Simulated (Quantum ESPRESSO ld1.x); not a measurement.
Values are calculated unless marked as measured or tabulated.
One sound ld1.x (Quantum ESPRESSO 7.5) input for neutral einsteinium gives E = -33814.692 hartree in 34 iterations:

```
 &input
    zed=99.0,
    iswitch=1,
    rel=1,
    lsd=1,
    dft='PZ',
    config='[Rn] 5f11 7s2',
    prefix='ld1',
    max_out_wfc=37,
    file_charge='ld1.rho',
 /
```

Changed or added lines, one case at a time, and what came of them:

- config='[Rn] 5f11 7s2 7s4': refused. The program stops in el_config with "wrong occupancy:4": an s shell holds at most 2 electrons.
- config='[Rn] 5f11 7s2 2d1': refused. The program stops in el_config with "main/angular quantum number mismatch": l must be smaller than n.
- config='[Rn] 5f11 7s2 8s1': refused. The program stops in el_config with "wrong main quantum number": the config string takes n from 1 to 7 alone.
- dx=0.2: inaccurate. The radial step is too large to integrate the orbitals; the run ends without a warning, but the energy is off by +0.1186 hartree against the default mesh.
- rel=-1: refused. The program stops in ld1_readin with "wrong rel": rel takes 0, 1 or 2.
- iswitch=5: refused. The program stops in ld1_readin with "wrong iswitch": iswitch takes 1 to 4.
- config='[Rn] 5f11 7s': refused. The program stops in el_config with "no occupancy field?": each term needs its occupation.
